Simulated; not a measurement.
The numbers below are computed, except where a source is named.
Problem. Valence configurations of Th (all share [Rn]). Level of theory: scalar-relativistic Kohn-Sham, SCAN, spin-polarised, spherical densities, finite nucleus; open shells are filled with parallel spins first (spin-orbit coupling, left out, can overturn this in heavy ions); meta-GGA in the generalised Kohn-Sham scheme; Fermi nuclear charge, rms radius 5.7848 fm (a radial shooting solver on a logarithmic mesh with Libxc functionals). Order these by energy: 6d2 7s1 7p1; 5f0.5 6d2 7s1.5; 5f3 6d1; 6d2 7p2; 6d2 7s2; 6d1.5 7p2.5; 5f1 6d2 7s1; 6d3 7s1; 6d1.5 7s2 7p0.5.

Solution. From the lowest, in eV above it: 6d3 7s1 0.000; 6d2 7s2 0.270; 5f0.5 6d2 7s1.5 0.492; 5f1 6d2 7s1 1.037; 6d1.5 7s2 7p0.5 1.489; 6d2 7s1 7p1 2.082; 6d2 7p2 6.120; 6d1.5 7p2.5 7.570; 5f3 6d1 8.170. NIST lists [Rn] 6d2 7s2 as the ground configuration; this level of theory puts 6d3 7s1 lower, by 0.270 eV. The energies are those of spherical high-spin densities, not of single terms. No valid solution was reached for [Rn] 5f2 6d2.

Timing: 10 timed runs behind this (1 unconverged or failed) lasted 0.41 to 1.7 s of wall time each (median 0.55 s), on one thread (processor not recorded).
